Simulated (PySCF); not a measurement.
Isomers of [C6H6NS]+ (charge +1), one GFN2-xTB conformer each. Single-point energies are computed at PBE0/pcSseg-1 (PySCF, gas phase, no added dispersion term), electronic only.

| SMILES | GFN2-xTB relative energy (kcal/mol) |
| --- | --- |
| C=Nc1cc[s+]cc1 | 0.0 |
| [H]/N=C/c1ccc[s+]c1 | 17.9 |

Conformers: `[CH2:1]=[N:2][c:3]1[cH:4][cH:5][s+:6][cH:7][cH:8]1` (charge +1) with C1–N2–C3–C4 94°; `[H]/[N:1]=[CH:2]/[c:3]1[cH:4][cH:5][cH:6][s+:7][cH:8]1` (charge +1) with N1–C2–C3–C4 0°.

Q: What does PBE0/pcSseg-1 give for the same structures?

A: 
```tsv
SMILES	PBE0/pcSseg-1 E (Eh)	PBE0/pcSseg-1 (kcal/mol)	GFN2-xTB (kcal/mol)	point group
C=Nc1cc[s+]cc1	-684.36400	0.0	0.0	Cs
[H]/N=C/c1ccc[s+]c1	-684.36205	1.2	17.9	Cs
```

Both levels put the same isomer lowest. As drawn, the higher has an N–H bond, which the lower lacks. Neighbours under 5.0 kcal/mol apart (C=Nc1cc[s+]cc1 and [H]/N=C/c1ccc[s+]c1) can change places with a better method, another conformer or zero-point energy.

Q: Which frontier levels and rotational constants go with these structures?

A: 
| SMILES | HOMO (eV, PBE0/pcSseg-1) | LUMO (eV) | A, B, C (MHz) |
| --- | --- | --- | --- |
| C=Nc1cc[s+]cc1 | -11.65 | -6.81 | 4969, 1134, 934.1 |
| [H]/N=C/c1ccc[s+]c1 | -12.13 | -7.96 | 4105, 1267, 968.2 |

Q: As an exercise, what shares would exp(−E/RT) give at 2000 K from these electronic energies alone (no entropy, no degeneracies)?

A: RT = 3.974 kcal/mol: C=Nc1cc[s+]cc1 57.7 %, [H]/N=C/c1ccc[s+]c1 42.3 %.

Run times: of two timed runs behind this (PBE0/pcSseg-1 NMR shielding; inputs of 14 atoms), the shorter took 23 s of wall time and the longer 50 s, on one thread of Arm Neoverse V1. The hosts were shared with other jobs.
